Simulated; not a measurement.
Calculated with an electronic-structure code (gas phase, PBE0-D4/def2-TZVP geometries, no zero-point term in ΔE). CCSD(T)/CBS adds triple-zeta CCSD(T) − MP2 to the extrapolated MP2 energy (def2 sets, frozen cores). This one scheme is used for every species, atoms too. Functionals use def2-TZVPP. B3LYP here is the variant with VWN-RPA as its local correlation; programs differ in this. Open shells (•) are unrestricted, without spin–orbit coupling. Spin–orbit coupling would lower the free atoms: a little for B, C, O, Si. Each species was taken in one conformer, which may not be the lowest.

Consider the atomization: `CB(O)[SiH3]` → B• + C• + 7 H• + O• + Si•.

| level | ΔE (kJ/mol) |
| --- | --- |
| PBE-D4 | 4003.5 |
| B3LYP-D4 | 3971.6 |
| r2SCAN0-D4 | 3936.2 |
| BHLYP-D4 | 3888.3 |
| CAM-B3LYP-D4 | 3990.3 |
| r2SCANh | 3957.8 |
| r2SCAN0 | 3931.0 |
| SCS-MP2/def2-TZVPP | 3905.8 |

What does CCSD(T)/CBS give? (An estimate is asked.)

Computed: +3962.2 kJ/mol. The listed levels differ from it by 41.3, 9.4, -26.0, -73.9, 28.1, -4.4, -31.2, -56.4 kJ/mol.

Largest T1 diagnostic among the species: 0.014.

The D4 term adds +29.1 kJ/mol with B3LYP and +15.3 kJ/mol with PBE0; it sums over pairs of atoms, weighted by their polarisabilities, and B3LYP, whose exchange is more repulsive, gets the larger term. From PBE to PBE0 (25 % exact exchange), in def2-TZVPP and without D4, ΔE moves by −42.8 kJ/mol: exact exchange takes away binding that semilocal exchange gives to molecules.

For atomizations the MP2-based limit and the directly extrapolated one differ by several kJ/mol either way, and by 10 to 25 for some Ge, Se and Sn compounds, so smaller differences from it don't rank the levels.

Wall times of runs on species here (11 atoms): PBE-D4/def2-TZVPP single point, 3.7 s; BHLYP-D4/def2-TZVPP single point, 5 s; B3LYP-D4/def2-TZVPP single point, 6 s; CAM-B3LYP-D4/def2-TZVPP single point, 6.5 s; PBE0-D4/def2-TZVP relaxation, 63 s; CCSD(T)/def2-TZVPP single point, 4.9 min. They ran on 2 threads of Intel Xeon Platinum 8259CL. The hosts were shared, so the times are rough. The program was a development build.
